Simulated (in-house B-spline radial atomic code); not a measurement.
**Removing one electron from Th60+**

Closed shell [Ar] 3d10 4s2. Computed with an all-electron radial atomic-structure program (B-spline basis): Koopmans values of Dirac-Hartree-Fock plus a diagonal self-energy, in second order or with its direct term screened (direct RPA, with the hole-particle interaction, or full time-dependent Hartree-Fock), linearised in energy; no-pair Dirac-Coulomb Hamiltonian, finite nucleus. Shifts add to the Koopmans value (the ΔSCF shift is orbital relaxation alone); the final value takes TDHF screening with Breit and QED.

Command:
```bash
python run_mb.py task.json out
```
Settings (nuclear radius in fm, box in bohr, cutoff in hartree):
```
basis_form          2
Z                   90
core_configuration  [Ar] 3d10 4s2
rms_radius          5.7848
mass_number         232
speed_of_light      137.036
box_radius          2.238
lmax                7
intervals           55
virtual_cutoff      32400.0
```

Run time, properties included: 25 s on 1 thread of Arm Neoverse N1, on a shared host.

Energies in eV:

```
subshell  Koopmans  ΔSCF shift  second order  direct RPA  hole-particle  TDHF  Breit + QED  final
   4s1/2   4238.30      -0.330             ?           ?              ?     ?            ?      ?
```

**Question.** What does the self-energy do to 4s1/2?

**Answer.** It shifts the removal energy by 3.337 eV in second order, 2.697 with direct RPA, 2.977 with the hole-particle term and 3.097 with TDHF screening (quasi-particle weight 0.997); Breit and QED add -7.627 eV. The final value is 4233.77 eV, against 4230 ± 10 eV (NIST, tabulated theory).
